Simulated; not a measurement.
Reaction (ligand exchange at the In–C bond): `[CH3][InH][CH3]` + `CCO` → `CC[O][InH][CH3]` + CH₄

Gas-phase electronic energies from the program, PBE0-D4/def2-TZVP geometries. CCSD(T)/CBS adds triple-zeta CCSD(T) − MP2 to the extrapolated MP2 energy (def2 sets, frozen cores). This one scheme is used for every species. def2 core potentials past Kr. For In outer-core shells are correlated without core-valence functions, which leaves a few kJ/mol of doubt a bond. One conformer a species, not always the lowest.

| level | ΔE (kJ/mol) |
| --- | --- |
| CCSD/def2-SVP | -79.0 |
| MP2/def2-QZVPP | -73.5 |

Question: What does CCSD(T)/CBS give? (An estimate is asked.)

Answer: the program gave: -74.3 kJ/mol. The listed levels differ from it by -4.7, 0.8 kJ/mol.

Largest T1 diagnostic among the species: 0.015.

From BLYP to BHLYP (50 % exact exchange), in def2-TZVPP and without D4, ΔE moves by +8.0 kJ/mol. The D4 term adds −6.8 kJ/mol with B3LYP and −4.1 kJ/mol with PBE0; it sums over pairs of atoms, weighted by their polarisabilities, and B3LYP, whose exchange is more repulsive, gets the larger term.

B3LYP here is the variant with VWN-RPA as its local correlation; programs differ in this.

CCSD(T)/CBS has its own doubt, a few kJ/mol and more with outer-core shells, so smaller differences from it don't rank the levels.

Wall times of runs on species here (5 to 14 atoms): PBE0-D4/def2-TZVPP single point (4 runs), 0.25 to 2.2 s each on 2 threads, plus one NVIDIA H100 GPU for one of the runs; PBE0-D4/def2-TZVP vibrational analysis (4 runs), 1.7 to 98 s each on 2 threads, plus one NVIDIA H100 GPU for one of the runs. The processor was AMD EPYC 7R13 (where recorded). Some hosts and some GPUs were shared with other jobs. The program was a development build.
